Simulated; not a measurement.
`C[SiH](S)N[SiH3]` + `OC(O)=S` → `OC(=S)O[SiH3]` + `C[SiH](N)S`  (ligand exchange at the Si–N bond)

Isolated molecules relaxed with PBE0-D4/def2-TZVP; ΔE leaves out vibrations. CBS: MP2 limit from def2 TZ/QZ plus the TZ coupled-cluster correction, frozen cores. DFT in def2-TZVPP. B3LYP here is the variant with VWN-RPA as its local correlation; programs differ in this. One conformer a species, not always the lowest.

Problem. Is it downhill or uphill in electronic energy at CCSD(T)/CBS, and by how much? (An estimate is asked.)

Solution. The calculation gave: Downhill: ΔE = -37.9 kJ/mol.

Problem. What do these levels give: PBE-D4, ωB97X-V, PBE, r2SCAN, PBE0, B3LYP, MP2/def2-TZVPP, SCS-MP2/def2-TZVPP, MP2/def2-QZVPP, HF/CBS(def2), MP2/CBS(def2), CCSD/CBS(def2)? (An estimate is asked.)

Solution. The program gave: PBE-D4 -33.4, ωB97X-V -37.1, PBE -35.5, r2SCAN -37.8, PBE0 -36.0, B3LYP -39.3, MP2/def2-TZVPP -37.7, SCS-MP2/def2-TZVPP -38.2, MP2/def2-QZVPP -38.6, HF/CBS(def2) -42.3, MP2/CBS(def2) -39.1, CCSD/CBS(def2) -38.2 kJ/mol.

Largest T1 diagnostic among the species: 0.016.

The D4 term adds +3.1 kJ/mol with B3LYP and +2.1 kJ/mol with PBE0; it sums over pairs of atoms, weighted by their polarisabilities, and B3LYP, whose exchange is more repulsive, gets the larger term. In def2-TZVPP, CCSD(T) changes the Hartree–Fock value by +5.5 kJ/mol (the triples alone add +0.3 kJ/mol) and MP2 changes it by +4.4 kJ/mol.

Wall times of runs on species here (6 to 14 atoms): PBE-D4/def2-TZVPP single point (4 runs), 1.1 to 2.6 s each on 2 to 4 threads, plus one NVIDIA H100 GPU for one of the runs; CCSD(T)/def2-TZVPP single point (4 runs), 5.5 s to 2 min each on 2 to 4 threads, plus one NVIDIA H100 GPU for one of the runs. They ran on various AMD EPYC, Arm Neoverse and Intel Xeon processors. The hosts and some GPUs were shared, and the program was a development build.
